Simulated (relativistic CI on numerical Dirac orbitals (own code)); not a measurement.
Sensitivity of the levels of Bh⁵⁶⁺ to α and to the nuclear radius

These numbers are calculated, not measured: Dirac-Coulomb-Breit CI, KLI orbitals optimised for each configuration, derivatives by finite differences, unscaled Slater integrals, QED left out (own radial code, finite nucleus).

CI space (outside the closed core [Ar] 3d10 4p6 4d10): 4s2.4f5, 4s2.4f4.5s, 4s2.4f3.5s2, 4s.4f4.5s2, 4f5.5s2. Levels of other configurations are missing.

With x = (α/α₀)² − 1 an excitation energy changes as ω = ω₀ + qx; K = 2q/ω₀ is the relative enhancement. Terms are leading LS components, so labels can repeat. The field-shift factor is F = δν/δ⟨r²⟩ for the transition from the lowest level.

Lowest level 4s2.4f5 4G°_5/2.

| Level | ω₀ (cm⁻¹) | q (cm⁻¹) | K | F (GHz/fm²) |
| --- | --- | --- | --- | --- |
| 4s2.4f5 4G°_7/2 | 225354 | 251100 | 2.23 | 66 |
| 4s2.4f5 6H°_5/2 | 239884 | 249700 | 2.08 | 66.4 |
| 4s2.4f5 4F°_3/2 | 248281 | 249200 | 2.01 | 66.7 |
| 4s2.4f5 4D°_1/2 | 268697 | 253500 | 1.89 | 68.8 |
| 4s2.4f5 2L°_15/2 | 271870 | 235600 | 1.73 | 66.1 |
| 4s2.4f5 2H°_9/2 | 284626 | 254900 | 1.79 | 70.3 |
| 4s2.4f5 2I°_11/2 | 297987 | 248800 | 1.67 | 69.9 |
| 4s2.4f5 2K°_13/2 | 304442 | 248100 | 1.63 | 70.3 |
| 4s2.4f5 2G°_7/2 | 324744 | 269700 | 1.66 | 75.5 |
| 4s2.4f5 2H°_9/2 | 351425 | 266500 | 1.52 | 76.4 |
| 4s2.4f5 2D°_5/2 | 371309 | 259000 | 1.39 | 75.5 |
| 4s2.4f5 2H°_11/2 | 383674 | 265600 | 1.38 | 78 |
| 4s2.4f5 4P°_3/2 | 394981 | 251900 | 1.28 | 75.3 |

At this charge energies of transitions that change n are usually good to better than 1 %, and those within a shell (Δn = 0) to a few per cent.
